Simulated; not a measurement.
CH$_{4}$FGaOSi at its PBE0-D4/def2-TZVP geometry, where that method's forces vanish. Total charge 0; spin multiplicity 1. The bonds changed during the relaxation, so this is another structure than the one it started from.

```xyz
9

F    -0.2688   -0.7454    1.7541
Ga   -0.2481    2.4841    1.4276
O     0.0211    1.6049   -0.1408
C     0.5092    0.3993   -0.6686
Si   -0.3738   -1.0241    0.1695
H     0.3398    0.3634   -1.7543
H     1.5966    0.3071   -0.5294
H     0.2437   -2.3502   -0.0943
H    -1.8196   -1.0392   -0.1638
```

Task: What forces (eV/Å) does r2SCAN-D4/def2-TZVPP give on these atoms in the Gaussian-basis code of the program? (Best estimate.)

Result: The calculation gave: 
```
F1   0.009  0.025  0.016
Ga2  0.002 -0.031 -0.065
O3  -0.115  0.307  0.224
C4   0.093 -0.323 -0.158
Si5 -0.039 -0.047  0.006
H6   0.018  0.015 -0.013
H7   0.012  0.021 -0.005
H8  -0.011  0.028 -0.004
H9   0.031  0.006 -0.002
```

Wall-clock times of runs on this molecule (9 atoms): PBE0-D4/def2-TZVPP single point, 3.5 s; r2SCAN-D4/def2-TZVPP single point, 5.5 s; PBE0-D4/def2-TZVP relaxation, 47 s. They ran on 4 threads of Arm Neoverse V1. The hosts were shared, and the program was a development build.
